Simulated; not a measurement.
Molecule: H₂F₂, charge 0, multiplicity 1. SMILES: F.F
Structure (B3LYP-D3(BJ)/def2-TZVP minimum search):
```xyz
4

F      0.0522    -0.1126    -1.4136
H     -0.0002    -0.2197    -0.4895
F     -0.0549     0.0342     1.2965
H      0.0239     0.9251     1.5435
```
Charge 0, spin multiplicity 1.

Quantity: atomisation energy (electronic, to ground-state atoms), in kcal/mol. Correlated levels leave the core frozen unless marked. Open shells are spin-unrestricted. No spin-orbit coupling. Non-relativistic. The coupled-cluster limit lacks core correlation, which all-electron functionals hold. Basis-set limits of correlation are two-point, X^-3; Hartree-Fock from the larger set.

```tsv
level	program	atomisation energy (kcal/mol)
HF/cc-pVDZ	unnamed code	187.1
PBE0/def2-TZVPD	unnamed code	276.7
BHLYP/def2-TZVPD	unnamed code	266.1
CAM-B3LYP-D3(BJ)/def2-TZVPD	unnamed code + dftd3	283.8
```

### Question
What does CCSD(T)/CBS(aug-cc-pVTZ,aug-cc-pVQZ) give?

### Answer
288.6 kcal/mol
